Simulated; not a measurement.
A set of 12 reactions (substitution), with CCSD(T)/CBS values in kJ/mol:

| reaction | ΔE |
| --- | --- |
| `CBS` + `N=C[SeH]` → `C[Se]C=N` + `BS` | 45.7 |
| `C=[CH][GaH2]` + `[SiH3]CS` → `C=CSC[SiH3]` + `[GaH3]` | 36.3 |
| `C=NC[SiH2]C` + H–F → `C[SiH2]CF` + `C=N` | 56.4 |
| `C[SiH](F)CN` + HCl → `C[SiH](F)CCl` + NH₃ | -23.4 |
| `[AlH2][CH]1N[SiH2]1` + H₂S → `SC1N[SiH2]1` + `[AlH3]` | 51.3 |
| `CBS` + `C#CN` → `C#CNC` + `BS` | 76.7 |
| `CN[Si](F)(Cl)OC` + `N=O` → `CN=O` + `CN[Si](O)(F)Cl` | -71.0 |
| `C[SiH2]B(F)F` + `C=C[Si](N)(O)F` → `C=C[Si](N)(F)OC` + `FB(F)[SiH3]` | 97.1 |
| `C[O][GeH]([CH3])[SH]` + `C=NC(=N)O` → `C=N/C(O)=N\C` + `C[O][GeH2][SH]` | 72.5 |
| `C=[CH][AlH][OH]` + `N[SiH2]S` → `C=CN[SiH2]S` + `[OH][AlH2]` | 46.1 |
| `C#CCCCCC` + H₂S → `C#CCCS` + `CCC` | 10.4 |
| `O[SiH2]/C=C\[SiH2]O` + H₂Se → `O[SiH2]/C=C/[SeH]` + `O[SiH3]` | 41.9 |

Calculated with an electronic-structure code (gas phase, PBE0-D4/def2-TZVP geometries, no zero-point term in ΔE). CBS: MP2 limit from def2 TZ/QZ plus the TZ coupled-cluster correction, frozen cores. This one scheme is used for every species. Double bonds are as drawn, so ΔE can hold a change between cis and trans. Functionals use def2-TZVPP. For Ga, Ge, Se outer-core shells are correlated without core-valence functions, which leaves a few kJ/mol of doubt a bond. Scalar relativity is left out up to krypton. Each species was taken in one conformer, which may not be the lowest.

Question: Give the mean, mean absolute and largest difference (level minus CCSD(T)/CBS, kJ/mol) for: PBE-D4, r2SCAN-D4, ωB97X-V, B2PLYP, PBE0, MP2/def2-TZVPP, SCS-MP2/def2-TZVPP, CCSD/def2-TZVPP, CCSD(T)/def2-TZVPP, MP2/def2-QZVPP, SCS-MP2/def2-QZVPP, HF/CBS(def2), MP2/CBS(def2), CCSD/CBS(def2). (An estimate is asked.)

Answer: The calculation gave: 
```
             level  mean  mean absolute  largest
            PBE-D4  -5.1            5.7    -15.9
         r2SCAN-D4  -3.2            4.6    -13.3
           ωB97X-V  -3.7            5.2    -13.5
            B2PLYP  -3.9            4.2    -10.8
              PBE0  -3.9            5.4     -9.4
    MP2/def2-TZVPP   0.0            3.0     10.4
SCS-MP2/def2-TZVPP  -2.4            3.3     -8.8
   CCSD/def2-TZVPP   0.0            2.7     -6.5
CCSD(T)/def2-TZVPP  -0.2            2.1      4.1
    MP2/def2-QZVPP   0.0            3.5     12.1
SCS-MP2/def2-QZVPP  -2.3            2.5     -8.5
      HF/CBS(def2)  -5.8            8.0    -28.1
     MP2/CBS(def2)   0.2            4.1     13.2
    CCSD/CBS(def2)   0.3            1.2     -3.6
```

The largest T1 diagnostic in the set is 0.015, for `N=O` (customary mark 0.02).

CCSD(T)/CBS is a level of theory with its own doubt, and the functionals carry their triple-zeta basis error, so these figures describe this set and don't rank the functionals.

Wall-clock times of runs on species here (2 to 19 atoms): PBE-D4/def2-TZVPP single point (45 runs), 0.2 to 17 s each on 2 to 4 threads, plus one NVIDIA H100 GPU for 5 of the runs; wB97X-V/def2-TZVPP single point (45 runs), 0.4 to 31 s each on 2 to 4 threads, plus one NVIDIA H100 GPU for 5 of the runs; PBE0-D4/def2-TZVP relaxation (45 runs), 0.6 to 96 s each on 2 to 4 threads, plus one NVIDIA H100 GPU for 6 of the runs; PBE0-D4/def2-TZVP vibrational analysis (33 runs), 1.2 s to 6.6 min each on 2 to 4 threads. They ran on various AMD EPYC, Arm Neoverse and Intel Xeon processors (where recorded). Some hosts and some GPUs were shared with other jobs. The program was a development build.
